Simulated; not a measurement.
A set of 12 reactions (isomerisation), with CCSD(T)/CBS values in kJ/mol:

```tsv
reaction	ΔE
`FC(F)(F)S[SiH3]` → `CS[Si](F)(F)F`	-627.6
`FC[SiH](F)[SiH3]` → `FC(F)([SiH3])[SiH3]`	218.0
`O=CC([SiH3])[SiH3]` → `CC(=O)[SiH2][SiH3]`	20.3
`C[O][Al]([CH3])[SiH3]` → `CO[SiH2][AlH][CH3]`	72.6
`[SiH3]NC[SiH2]Cl` → `CN([SiH3])[SiH2]Cl`	-80.8
`BCCCO` → `[BH3-][O+]=C(C)C`	-25.3
`O[CH](O)[GaH2]` → `[CH3][Ga]([OH])[OH]`	-318.8
`ClC1=CCC1` → `C=C=CCCl`	25.7
`OC(Cl)O[SiH3]` → `O[SiH2]C(O)Cl`	-43.0
`C=C[SiH2]NC` → `C=C([SiH3])NC`	87.6
`ClC1=CCC1` → `C#CCCCl`	25.3
`CC(Cl)[SiH2]O` → `OC[SiH2]CCl`	175.6
```

Gas-phase electronic energies from the program, PBE0-D4/def2-TZVP geometries. CCSD(T)/CBS is the MP2 limit (def2-TZVPP, def2-QZVPP) plus CCSD(T) − MP2 in def2-TZVPP, frozen cores. Functionals use def2-TZVPP. B3LYP here is the variant with VWN-RPA as its local correlation; programs differ in this. For Ga outer-core shells are correlated without core-valence functions, which leaves a few kJ/mol of doubt a bond. Scalar relativity is left out up to krypton. One conformer a species, not always the lowest.

Task: Give the mean, mean absolute and largest difference (level minus CCSD(T)/CBS, kJ/mol) for: PBE-D4, r2SCAN-D4, B3LYP-D4, ωB97X-V, B2PLYP, PBE, PBE0, HF/def2-TZVPP, CCSD/def2-TZVPP, MP2/def2-QZVPP, SCS-MP2/def2-QZVPP, HF/CBS(def2), MP2/CBS(def2), CCSD/CBS(def2). (Estimate.)

Result: The calculation gave: 
| level | mean | mean absolute | largest |
| --- | --- | --- | --- |
| PBE-D4 | 2.9 | 19.5 | 61.1 |
| r2SCAN-D4 | 0.9 | 10.8 | 29.9 |
| B3LYP-D4 | -1.3 | 10.2 | 25.2 |
| ωB97X-V | 5.1 | 11.0 | 39.5 |
| B2PLYP | -1.1 | 5.4 | -12.1 |
| PBE | 3.1 | 19.6 | 62.1 |
| PBE0 | 5.7 | 14.2 | 43.4 |
| HF/def2-TZVPP | 1.9 | 10.2 | -22.1 |
| CCSD/def2-TZVPP | 1.9 | 2.7 | 8.9 |
| MP2/def2-QZVPP | -0.2 | 7.3 | -22.0 |
| SCS-MP2/def2-QZVPP | -0.1 | 5.1 | -13.0 |
| HF/CBS(def2) | 1.3 | 10.1 | -22.1 |
| MP2/CBS(def2) | -0.6 | 8.1 | -25.8 |
| CCSD/CBS(def2) | 0.5 | 2.4 | 7.4 |

The largest T1 diagnostic in the set is 0.015, for `[BH3-][O+]=C(C)C` (customary mark 0.02).

CCSD(T)/CBS is a level of theory with its own doubt, and the functionals carry their triple-zeta basis error, so these figures describe this set and don't rank the functionals.

Wall-clock times of runs on species here (9 to 14 atoms): PBE-D4/def2-TZVPP single point (23 runs), 1.3 to 12 s each; B3LYP-D4/def2-TZVPP single point (23 runs), 2.2 to 17 s each; r2SCAN-D4/def2-TZVPP single point (23 runs), 2.1 to 15 s each; MP2/def2-QZVPP single point (23 runs), 11 to 84 s each; PBE0-D4/def2-TZVP relaxation (23 runs), 11 s to 2.7 min each; CCSD(T)/def2-TZVPP single point (23 runs), 51 s to 17 min each. They ran on 4 threads of various AMD EPYC, Arm Neoverse and Intel Xeon processors. The hosts were shared, and the program was a development build.
